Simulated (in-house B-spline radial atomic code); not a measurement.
RPA and G0W0 for neutral francium, [Rn] 7s1, highest spin, as one setting changes: the radius of a hard wall (bohr). Start: Hartree-Fock. A dash marks a level of low quasi-particle weight. Computed with a B-spline radial code for spherical atoms: all electrons, scalar-relativistic (spin-free one-electron X2C), finite nucleus, each spin shell either full or empty, empty states to l = 9 with an (l + 1/2)⁻⁴ tail; G0W0 by contour deformation at full frequency.

Without the two-electron picture change, the correlation of inner shells comes somewhat too large for so heavy an element.

RPA overbinds a lone outer s electron by self-correlation, and G0W0 tends to as well.

```json
{"radius of a hard wall (bohr)": "4", "mean-field level (eV)": "20.237", "G0W0 level (eV)": "7s up 17.913", "RPA correlation (Eh)": "-7.3765"}
{"radius of a hard wall (bohr)": "5", "mean-field level (eV)": "?", "G0W0 level (eV)": "?", "RPA correlation (Eh)": "?"}
{"radius of a hard wall (bohr)": "6", "mean-field level (eV)": "?", "G0W0 level (eV)": "?", "RPA correlation (Eh)": "?"}
{"radius of a hard wall (bohr)": "8", "mean-field level (eV)": "-2.620", "G0W0 level (eV)": "7s up -3.550", "RPA correlation (Eh)": "-7.2899"}
{"radius of a hard wall (bohr)": "12", "mean-field level (eV)": "-3.535", "G0W0 level (eV)": "7s up -4.209", "RPA correlation (Eh)": "-7.2803"}
```

(1) What belongs in the row for 6?

(2) What belongs in the row for 5?

## Answers

(1) mean-field level (eV): 0.457; G0W0 level (eV): 7s up -0.822; RPA correlation (Eh): -7.3055.

(2) mean-field level (eV): 5.648; G0W0 level (eV): 7s up 4.021; RPA correlation (Eh): -7.3239.

Timing: 5 timed runs behind this took 14 to 18 s of wall time each (median 15 s), on one thread (processor not recorded).
